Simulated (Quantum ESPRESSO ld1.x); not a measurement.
Question: These are the eigenvalues of the occupied orbitals of an atom or ion with whole-number occupations (hartree). Method: Dirac Kohn-Sham, relativistic LDA (MacDonald-Vosko exchange, VWN5 correlation), spin-unpolarised, spherical densities, point nucleus; computed with ld1.x of Quantum ESPRESSO 7.5.

1s1/2: -5329.6239
2s1/2: -1033.6035
2p1/2: -998.9133
2p3/2: -776.1451
3s1/2: -268.9145
3p1/2: -253.3296
3p3/2: -200.6597
3d3/2: -177.2864
3d5/2: -167.1948
4s1/2: -72.3806
4p1/2: -65.1984
4p3/2: -50.8133
4d3/2: -39.7854
4d5/2: -37.2356
4f5/2: -22.6221
4f7/2: -21.9061
5s1/2: -17.0835
5p1/2: -14.1074
5p3/2: -10.3236
5d3/2: -6.0482
5d5/2: -5.4890
6s1/2: -2.8089
6p1/2: -1.9280
6p3/2: -1.3580
5f5/2: -0.7968
5f7/2: -0.7176

Which element is it, and in what charge state? The configuration may be excited. Open shells, if any, fill j = l - 1/2 first.

Answer: Z = 101, mendelevium, charge +2: Md2+ in [Rn] 5f13. The list shows which subshells hold electrons but not how many an open one holds; the 1s level, -5329.6 hartree, gives Z - s = 103.2 by -(Z - s)^2/2, which with screening and relativity narrows Z to a few neighbours, and the depths of the outer levels then fix element, charge and occupations together.

Time and hardware: the run behind this took 0.91 s of wall time on one thread of Intel Xeon at 2.6 GHz. The host was shared with other jobs.
